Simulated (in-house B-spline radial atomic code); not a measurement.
The outermost shell (largest non-relativistic mean radius) with and without relativity; Dirac values are averaged over j. Computed with an all-electron radial atomic-structure program (B-spline basis): non-relativistic Hartree-Fock and Dirac-Hartree-Fock, averages of the configuration (point nuclei without relativity, finite nuclei with it).

| ion | configuration | outermost shell | radius non-relativistic (bohr) | radius Dirac (bohr) | radius change (%) | level non-relativistic (eV) | level Dirac (eV) | spin-orbit splitting (eV) |
| --- | --- | --- | --- | --- | --- | --- | --- | --- |
| Ni5+ | [Ar] 3d5 | 3d | 0.78861 | 0.79094 | 0.29525 | -106.153 | -105.62 | 0.31868 |
| Pd5+ | [Kr] 4d5 | 4d | 1.1966 | 1.2038 | 0.60659 | -83.288 | -82.426 | 0.66331 |
| Pt5+ | [Xe] 4f14 5d5 | 5d | 1.3652 | 1.3791 | 1.0203 | -76.559 | -74.835 | 1.8492 |
| Ds5+ | [Rn] 5f14 6d5 | 6d | 1.57 | 1.5993 | 1.8664 | -69.902 | -67.01 | 3.159 |

Time and hardware: 8 timed runs behind this took 0.04 to 1.7 s of wall time each (median 0.61 s), on one thread (processor not recorded).
